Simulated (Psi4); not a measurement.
silicon monoxide (OSi), singlet, at a GFN2-xTB geometry. Base run: B3LYP/def2-TZVPD run with Psi4.

The Psi4 input:
```
memory 2 GB

molecule {
0 1
Si   -0.00000000   -0.00000000   -0.54858264
O     0.00000000    0.00000000    0.96001962
}

set {
  basis def2-tzvpd
}

energy('b3lyp')
print_variables()
```

Each row names what was changed in the base input (with any setting that the change needs).

```
change                                                   ΔE vs base (µEh)  basis functions  orbitals kept  dipole (D)  SCF cycles
-------------------------------------------------------  ----------------  ---------------  -------------  ----------  ----------
base                                                                  0.0               83             83        3.19           9
s_tolerance = 1e-2 (with s_orthogonalization canonical)              1389               83             81        3.19           9
s_tolerance = 1e-4 (with s_orthogonalization canonical)               0.0               83             83        3.19           9
s_tolerance = 1e-6 (with s_orthogonalization canonical)               0.0               83             83        3.19           9
s_orthogonalization = symmetric                                       0.0               83             83        3.19           9
s_orthogonalization = partialcholesky                                 0.0               83             83        3.19           9
s_tolerance = 1e-3 (with s_orthogonalization canonical)               208               83             82        3.19           9
puream = off                                                        -1245               95             95        3.19           9
s_tolerance = 1e-5 (with s_orthogonalization canonical)               0.0               83             83        3.19           9
```
